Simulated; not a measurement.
Abridged output of a molecular run:

```
Functional definition: HF
1020 factors; integrals over basis functions are off by at most 1.2e-3 eV
mean field evaluation 1: about -33300.2476 eV, gradient 3.2e1 eV
mean field evaluation 2: about -33300.2575 eV, gradient 3.2e1 eV
mean field evaluation 4: about -33302.8146 eV, gradient 3.1e0 eV
mean field evaluation 8: about -33302.8497 eV, gradient 1.8e-4 eV
mean field -33302.84971454 eV, -1223.8571535271 hartree, gradient 2.0e-6 eV, S^2 0.000000; 0 other end points of the search recorded, 0 dependent functions left out
17 core orbitals not correlated: weight in the atoms' cores, before any rotation towards them, 1.000 or more for the frozen orbitals, at most 0.000 for the correlated occupied ones
reference -33302.84971454 eV, -1223.8571535271 hartree; 16, 16 occupied and 74, 74 virtual orbitals, 1020 factors
second order -18.55673488 eV of doubles, -0.00000000 eV of singles
cycle   1  -19.53660304 eV  change   -9.8e-1 eV  update   9.7e-2
cycle   2  -20.01781093 eV  change   -4.8e-1 eV  update   2.9e-2
cycle   3  -20.12136206 eV  change   -1.0e-1 eV  update   1.4e-2
cycle   4  -20.12031544 eV  change    1.0e-3 eV  update   2.9e-3
cycle   5  -20.11922942 eV  change    1.1e-3 eV  update   1.1e-3
cycle   6  -20.11916797 eV  change    6.1e-5 eV  update   4.0e-4
cycle   7  -20.11904128 eV  change    1.3e-4 eV  update   1.6e-4
cycle   8  -20.11902765 eV  change    1.4e-5 eV  update   6.8e-5
cycle   9  -20.11904488 eV  change   -1.7e-5 eV  update   3.1e-5
perturbative correction -0.51255474 eV, -0.0188360392 hartree
Total energy: -33323.48131416 eV, -1224.6153508285 hartree
```

Its atoms:

Cartesian coordinates in Å:
```
C -0.319 -0.764 -1.173
Si 0.558 0.641 -0.355
F 1.918 0.087 0.282
S -0.595 1.591 1.171
S -1.045 -0.071 2.315
H 0.341 -1.244 -1.900
H -0.627 -1.508 -0.436
H -1.207 -0.400 -1.694
H 0.907 1.745 -1.283
H 0.067 -0.076 3.072
```

Question: Which basis set was used?
A. cc-pV(T+d)Z
B. def2-SVP
C. def2-QZVPP
D. cc-pV(Q+d)Z

Answer: B. It gives 107 functions.

Question: Write the keys of the input that set method, charge and spin (a neutral closed shell needs none for the last two).

Answer: 
```yaml
correlation: {method: ccsd_t}
```

Wall time of a run on this molecule (10 atoms): CCSD(T)/def2-SVP single point, 4.1 s. It ran on 4 threads of AMD EPYC 7B13. The host was shared, so the time is rough. The program was a development build.
